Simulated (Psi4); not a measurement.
Here is a job for Psi4.
```
memory 2 GB

molecule {
0 2
  C     1.32517045    0.17996425   -0.00948946
  C     0.06095864    0.44136230   -0.01602886
  H     2.25652235    0.69360547   -0.03009773
  H    -0.31124892    1.47566041   -0.05242127
  C    -1.04589578   -0.57280156    0.02299841
  H    -0.64250733   -1.58055333    0.05836424
  H    -1.67008190   -0.40821458    0.90058097
  H    -1.67408412   -0.47164793   -0.86130678
}

set basis sto-3g
set reference uks

energy('pbe0')
print_variables()
```

Q: What is the computed <S^2> (PBE0/STO-3G run with Psi4)?

A: 0.772

Q: Give the nuclear repulsion energy at this geometry.

A: 64.7735 Eh

The <S^2> belongs to the state on which the SCF converged, which isn't shown to be the lowest. The nuclear repulsion energy depends only on the geometry, not on the functional, basis or state.
